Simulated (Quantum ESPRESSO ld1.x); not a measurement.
Question: Isoelectronic series with 44 electrons, all held in the configuration [Kr] 4d7 5s1, which need not be the ground one along the series. Method: scalar-relativistic Kohn-Sham, LDA (Slater exchange, Perdew-Wang correlation), spin-polarised, spherical densities, point nucleus; open shells are filled with parallel spins first; computed with ld1.x of Quantum ESPRESSO 7.5. Total energies (hartree) and mean radii <r> (bohr):

ion    E (hartree)  4d down   5s up
Ru      -4526.3423    1.734   3.262
Te8+    -6768.8907   0.8883   1.592
Nd16+    -9525.148   0.6413   1.125
Os32+   -16691.823   0.4204  0.7178
Po40+   -21185.876   0.3593  0.6053
U48+    -26368.603   0.3137  0.5205
Fm56+   -32333.332   0.2781  0.4533

Estimate the row of Er24+.

Answer: E (hartree) -12820.892; 4d down 0.5069; 5s up 0.8769.

Time and hardware: 8 timed runs behind this took 0.74 to 0.9 s of wall time each (median 0.82 s), on one thread (processor not recorded).
